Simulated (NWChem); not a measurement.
Species: C₅H₅N; SMILES C1N=C(C#C)C1

```xyz
11

C     -0.0176    -2.7015    -0.0059
C     -0.0718    -1.4896    -0.0019
C     -0.0631    -0.0644     0.0006
N     -1.0680     0.7484    -0.0001
C     -0.1485     1.9030     0.0001
C      1.0594     0.9380     0.0006
H      0.0130    -3.7760    -0.0104
H     -0.2644     2.5367    -0.8940
H     -0.2650     2.5365     0.8944
H      1.6964     0.9428     0.8983
H      1.6965     0.9420    -0.8971
```
Atoms are numbered in this order, from 1.

Results from NWChem. Pople sets run with spherical d functions. All runs use the structure optimised with PBE0/def2-SVP. Level: M06-2X/6-31G* with SMD (1 M gas to 1 M solution), gas-phase geometry.

| solvent | dielectric constant | solvation free energy (kcal/mol) | cavity-dispersion-structure term (kcal/mol) | dipole in solution (D) |
|---|---|---|---|---|
| water | 78.4 | ? | -1.7 | 3.13 |
| 1-propanol | 20.5 | -7.5 | -0.4 | 3.10 |
| toluene | 2.37 | -5.2 | -1.2 | 2.75 |
| anisole | 4.22 | -5.8 | -0.2 | 2.91 |
| n-hexane | 1.88 | -4.7 | -1.5 | 2.67 |
| 1-octanol | 9.86 | -6.8 | -0.2 | 3.04 |

Task: What belongs in the gaps?

Result: 
- water, solvation free energy (kcal/mol): -9.1
